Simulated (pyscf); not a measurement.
Structures and frequencies: ωB97X-D3(BJ)/def2-SVP in PySCF.

SMILES: FC(F)CC(Cl)Cl
```xyz
11

F      0.7858     0.4861    -0.3124
C      0.0546    -0.6543    -0.1668
F     -0.1701    -0.8406     1.1566
C     -1.2733    -0.4924    -0.8789
C     -1.1171    -0.1619    -2.3523
Cl    -2.7047     0.1406    -3.0834
Cl    -0.2779    -1.4791    -3.2105
H      0.6567    -1.4967    -0.5454
H     -1.8641    -1.4137    -0.7678
H     -1.8184     0.3293    -0.3890
H     -0.5129     0.7412    -2.4958
```

Question: How much does it cost (ΔH, 298 K, ωB97M-D3(BJ)/def2-TZVP) to split F–CH(F)–CH₂–CH(Cl)–Cl (SMILES FC(F)CC(Cl)Cl) at its C–C bond into •H₂C–CH(F)–F + Cl–CH•–Cl?

Answer: C–C to •H₂C–CH(F)–F + Cl–CH•–Cl: 87.4 kcal/mol. The 7 functionals that were run give +77.7 (r²SCAN) to +88.2 kcal/mol (M06-2X). •H₂C–CH(F)–F lies 5.4 kcal/mol over its isomer H₃C–C•(F)–F, and others may lie lower still (electronic energy, ωB97M-D3(BJ)).
